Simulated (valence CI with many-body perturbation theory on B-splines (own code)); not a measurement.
The numbers below are computed, except where a source is named.
## Db⁹⁸⁺: what the settings do

Method: relativistic CI+MBPT: five valence electrons over a frozen Dirac-Fock core [He], a basis of 6 s, 6 p, 5 d, 3 f, 1 g functions for each j, with the one-electron correlation potential Σ1, the two-electron term Σ2, the three-electron term Σ3, Breit, model QED; selected CI, second order for the rest, scaled by the run's own slope (own B-spline code, finite nucleus).

The last digits are not significant, and no measured levels were compared; by estimate large intervals hold to a few tenths of a per cent, small ones and those within an open d or f shell to about a per cent. Among the levels kept, up to 1700 cm⁻¹ of a level comes from second order outside the variational space, and about a tenth of that is noise between levels of different J, which matters for small intervals.

The reference run has the lowest level (2s^2 2p1/2^2 2p3/2) J=3/2 and an ionisation energy of 35334.3 eV. Its largest variational space holds 10000 state functions.

Levels are named by their leading jj configuration (3d3/2^4 stands for four electrons in 3d with j = 3/2), which in mixed levels can hold well under half, so a name can repeat and another be missing. Letters in brackets count levels of one name in rising energy.

Changed runs:
A. logarithmic knot step 0.27 → 0.4
B. selection threshold (hartree) 2e-08 → 1e-05
C. size limit of the variational space 10000 → 3000
D. correlating orbitals by l 3 3 3 2 1 → 0 0 0 0 0 (bad on purpose)

Excitation energies of the reference run in × 10³ cm⁻¹, and shifts in cm⁻¹:

```tsv
Level	Reference	A	B	C	D
(2s^2 2p1/2 2p3/2^2) J=3/2	62822	-24	-3.9	-62	-22304
(2s^2 2p1/2 2p3/2^2) J=5/2	62948	-23	-19	-16	-21418
(2s^2 2p1/2 2p3/2^2) J=1/2	63763	-23	-7.3	-7.0	-19161
(2s 2p1/2^2 2p3/2^2) J=5/2	67740	+86	-11	-48	-15511
(2s 2p1/2^2 2p3/2^2) J=1/2	69203	+87	-8.0	-34	-8156
(2s 2p1/2^2 2p3/2^2) J=3/2	69224	+88	-4.4	-96	-8045
(2s^2 2p3/2^3) J=3/2	126946	-45	-2.2	-15	-32778
(2s 2p1/2 2p3/2^3) J=3/2 [a]	131094	+57	-2.6	-19	-31058
(2s 2p1/2 2p3/2^3) J=5/2	131415	+60	-14	-40	-29429
(2s 2p1/2 2p3/2^3) J=3/2 [b]	132486	+60	-4.0	-38	-24317
(2s 2p1/2 2p3/2^3) J=1/2	132495	+61	-6.6	-21	-25483
(2p1/2^2 2p3/2^3) J=3/2	137928	+147	-4.0	-47	-10047
Ionisation energy (eV)	35334.3	+0.0006	+0.0003	+0.0044	-3.3
```

Run times: 5 timed runs behind this needed 4.4 to 10 s of wall time each (median 7.7 s), on one thread of Arm Neoverse V1. The hosts were shared with other jobs, which can slow a run.
